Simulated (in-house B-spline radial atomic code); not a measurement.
## Ionising Fr⁹⁺ with different functionals

Computed with a radial B-spline atomic code at the basis-set limit: four-component Dirac-Coulomb Hamiltonian, Fermi nucleus of rms radius 5.6951 fm, spin-restricted, spherical fractional occupations for the functionals. The ionisation energy is the difference of two self-consistent energies, [Xe] 4f14 5d10 → [Xe] 4f14 5d9, without Breit or QED terms; ε is the level of the shell that loses the electron (mean over j). The electron is taken from both j subshells in proportion to 2j + 1, so the result is a j average, not the step between ground levels.

Hybrids are left out here: with spherical fractional occupations of an open shell their exact exchange keeps a self-interaction that integer-occupation calculations don't have.

```tsv
method	rung	ΔSCF (eV)	-ε(5d) (eV)
LDA VWN5	LDA	182.24	171.45
relativistic LDA	LDA	182.20	171.42
LDA PW92	LDA	182.23	171.44
LDA exchange-only	LDA	?	?
PBE	GGA	182.02	171.23
PBEsol	GGA	182.02	171.23
BLYP	GGA	?	?
RPBE	GGA	181.98	171.19
PW91	GGA	182.11	171.32
BP86	GGA	182.09	171.30
AM05	GGA	182.05	171.26
OLYP	GGA	182.69	171.88
```

Problem. What does BLYP give?

Solution. ΔSCF 181.72 eV, and -ε(5d) = 170.94 eV.

Problem. What does LDA exchange-only give?

Solution. ΔSCF 180.17 eV, and -ε(5d) = 169.40 eV.

Problem. How do they compare with the NIST value?

Solution. NIST lists 179 eV ± 2.2 (tabulated theory, ground level to ground level). Errors run from +1.17 to +3.69 eV; all lie within about twice that uncertainty, so the table can't rank the methods.

Timing: 12 timed runs behind this needed 1.6 to 1.9 s of wall time each (median 1.7 s), on one thread (processor not recorded).
